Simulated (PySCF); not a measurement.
Compound: C6H9N.
Numbering: `[CH3:1]/[N:2]=[CH:3]/[C:4]1=[CH:5][CH2:6][CH2:7]1`

Geometry (GFN2-xTB, Å), atoms numbered from 1 in this order:
```
atom  x, y, z in Å
C1     3.0661    0.2474    0.2907
N2     1.6727    0.4151    0.0488
C3     0.8361   -0.3782    0.5667
C4    -0.5724   -0.2383    0.3358
C5    -1.6574   -0.9251    0.7312
C6    -2.6196   -0.0426   -0.0065
C7    -1.3743    0.7575   -0.4658
H8     3.3042   -0.6074    0.9413
H9     3.4486    1.1646    0.7423
H10    3.5671    0.1218   -0.6710
H11    1.1326   -1.2192    1.2177
H12   -1.8143   -1.7918    1.3483
H13   -3.1748   -0.5306   -0.8068
H14   -3.3165    0.5099    0.6226
H15   -1.1823    0.7446   -1.5356
H16   -1.3233    1.7812   -0.1035
```

NICS is the negative of the GIAO shielding at a point without a nucleus: at the ring centre (0) and 1 Å above and below it (1); zz is the component along the ring normal. Level: GIAO PBE0/pcSseg-1 (PySCF, non-relativistic, gas phase) on the GFN2-xTB geometry, one conformer.

Ring bond lengths (Å), with Mayer bond orders in brackets: C4–C5 1.344 (1.67), C5–C6 1.500 (1.05), C6–C7 1.550 (1.05), C7–C4 1.509 (1.05).

Question: Give the NICS values of each ring in ppm.

Answer: 
```tsv
ring	type	NICS(0)	NICS(1), two faces	NICS(1)zz, two faces	rms pucker (Å)	centre to ring atoms, mean (Å)
C4–C5–C6–C7	4-membered carbocycle; formal bonds 1 double, 3 single	0.2	-2.3 / -2.4	-0.4 / -0.4	0.00	1.04
```

Question: What can be read from them?

Answer: 
- C4–C5–C6–C7: mean NICS(1)zz -0.4 ppm, near zero. C6, C7 have four or more neighbours, so the value isn't read as a sign of a π ring current.

Question: What is the mean of the two in-plane components of NICS at the second NICS(1) probe listed for ring C4–C5–C6–C7, 1 Å off the ring?

Answer: The isotropic value is a third of the trace: (3 × -2.4 − (-0.4))/2 = -3.4 ppm.

Question: How shielded are the nuclei of the rings and their hydrogens (means over atoms taken as equivalent)?

Answer: 
| atoms | environment | σ isotropic (ppm) |
| --- | --- | --- |
| C4 | fully substituted alkene carbon | 30.4 |
| C5 | alkene CH carbon | 39.2 |
| C6 | allylic carbon | 157.5 |
| C7 | allylic carbon | 156.6 |
| H12 | vinylic hydrogen | 25.18 |
| H13 (×2) | methylene hydrogen | 29.20 |
| H15 (×2) | methylene hydrogen | 28.96 |

Time and hardware: the PBE0/pcSseg-1 NMR shielding run behind this (16 atoms in its input) needed 26 s (wall time) on one thread of Intel Xeon at 2.7 GHz, with a peak memory of 0.74 GiB. The host was shared, so the time is rough.
